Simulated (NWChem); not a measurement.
System: CH$_{6}$AlFO; SMILES of its parts CO.[F][AlH2]

Here is an NWChem input.

```
start job
memory heap 200 mb stack 900 mb global 1100 mb
geometry units angstroms noautoz
  Al     0.675897    -0.804749    -0.008925
  H      1.397678    -0.373916    -1.365573
  H      1.479568    -1.226670     1.294195
  F     -0.856186    -1.526565    -0.193441
  C     -0.089886     2.147355    -0.142082
  O     -0.302789     0.869515     0.448923
  H     -0.228303     2.111137    -1.233252
  H      0.944296     2.437974     0.078049
  H     -0.771158     2.883401     0.307230
  H     -1.213978     0.556729     0.321997
end
basis spherical
  * library 6-31g*
end
dft
  xc m06-2x
  grid fine
  iterations 150
  mulliken
end
task dft gradient
```

Excerpt of the output:

```
             Northwest Computational Chemistry Package (NWChem) 7.3.0
             --------------------------------------------------------

 C1  symmetry detected

                             Geometry "geometry" -> ""
                             -------------------------

 Output coordinates in angstroms (scale by  1.889725989 to convert to a.u.)

  No.       Tag          Charge          X              Y              Z
 ---- ---------------- ---------- -------------- -------------- --------------
    1 Al                  13.0000     0.68329980    -0.85244795     0.00161501
    2 H                    1.0000     1.36618256    -0.47934923    -1.39177911
    3 H                    1.0000     1.52376572    -1.21784777     1.29858306
    4 F                    9.0000    -0.85195815    -1.58255789    -0.10913398
    5 C                    6.0000    -0.09149194     2.09075069    -0.23577056
    6 O                    8.0000    -0.28542209     0.83912549     0.41485614
    7 H                    1.0000    -0.26018920     2.00793661    -1.32011647
    8 H                    1.0000     0.94786910     2.39122299    -0.05718026
    9 H                    1.0000    -0.76137476     2.84480591     0.20061718
   10 H                    1.0000    -1.19919913     0.52056783     0.32686057

 Effective nuclear repulsion energy (a.u.)     172.8376587711

                                 NWChem DFT Module
                                 -----------------

 Summary of "ao basis" -> "ao basis" (spherical)
 ------------------------------------------------------------------------------
       Tag                 Description            Shells   Functions and Types
 ---------------- ------------------------------  ------  ---------------------
 Al                          6-31g*                  8       18   4s3p1d
 H                           6-31g*                  2        2   2s
 F                           6-31g*                  6       14   3s2p1d
 C                           6-31g*                  6       14   3s2p1d
 O                           6-31g*                  6       14   3s2p1d

            General Information
            -------------------
          SCF calculation type: DFT
          Wavefunction type:  closed shell.
          No. of atoms     :    10
          No. of electrons :    42
           Alpha electrons :    21
            Beta electrons :    21
          Charge           :     0
          Spin multiplicity:     1
          Use of symmetry is: off; symmetry adaption is: off
          Maximum number of iterations: 150
          AO basis - number of functions:    72
                     number of shells:    38
          Convergence on energy requested:  1.00D-06
          Convergence on density requested:  1.00D-05
          Convergence on gradient requested:  5.00D-04

              XC Information
              --------------
                       M06-2X Method XC Functional
                     Hartree-Fock (Exact) Exchange  0.540
                        M06-2X Exchange Functional  1.000
                      M06-2X Correlation Potential  1.000

             Grid Information
             ----------------
          Grid used for XC integration:  fine
          Radial quadrature: Mura-Knowles
          Angular quadrature: Lebedev.
          Tag              B.-S. Rad. Rad. Pts. Rad. Cut. Ang. Pts.
          ---              ---------- --------- --------- ---------
          Al                  1.25      123          10.0       770
          H                   0.35       60          12.0       590
          F                   0.50       70          11.0       590
          C                   0.70       70          11.0       590
          O                   0.60       70           8.0       590
          Grid pruning is: on
          Number of quadrature shells:   693
          Spatial weights used:  Erf1

      Superposition of Atomic Density Guess
      -------------------------------------

 Sum of atomic energies:        -456.63498434

      Non-variational initial energy
      ------------------------------

 Total energy =    -457.802321
 1-e energy   =    -975.842999
 2-e energy   =     345.203019
 HOMO         =      -0.351642
 LUMO         =       0.044987

     ---------------------------------------------
      Total Density - Mulliken Population Analysis
     ---------------------------------------------

    Atom       Charge   Shell Charges
 -----------   ------   -------------------------------------------------------
    1 Al  13    12.09   2.00  2.00  5.97  0.76  0.78  0.26  0.17  0.15
    2 H    1     1.19   0.48  0.71
    3 H    1     1.17   0.47  0.70
    4 F    9     9.75   2.00  0.96  3.53  1.02  2.24  0.00
    5 C    6     6.20   2.00  0.69  1.82  0.64  1.00  0.05
    6 O    8     8.78   2.00  0.90  3.01  0.90  1.95  0.02
    7 H    1     0.80   0.48  0.32
    8 H    1     0.79   0.48  0.31
    9 H    1     0.80   0.48  0.32
   10 H    1     0.44   0.35  0.09

[...]

                         DFT ENERGY GRADIENTS

    atom               coordinates                        gradient
                 x          y          z           x          y          z
   1 Al      1.291249  -1.610893   0.003052    0.007373   0.002377   0.001333
   2 H       2.581711  -0.905839  -2.630081    0.000287  -0.000046  -0.001527
   3 H       2.879500  -2.301399   2.453966    0.000544  -0.000629   0.001454
   4 F      -1.609967  -2.990601  -0.206233   -0.007753  -0.004246  -0.000766
   5 C      -0.172895   3.950946  -0.445542   -0.002730  -0.010613   0.006628
   6 O      -0.539370   1.585717   0.783964   -0.002068   0.004109  -0.004500
   7 H      -0.491686   3.794450  -2.494658   -0.000477   0.000727  -0.005163
   8 H       1.791213   4.518756  -0.108055    0.004566   0.002789   0.000178
   9 H      -1.438790   5.375904   0.379112   -0.002642   0.004278   0.001571
  10 H      -2.266158   0.983731   0.617677    0.002899   0.001255   0.000794
```

Level: M06-2X/6-31G* (spherical d). The geometry was optimised at PBE0/def2-SVP.
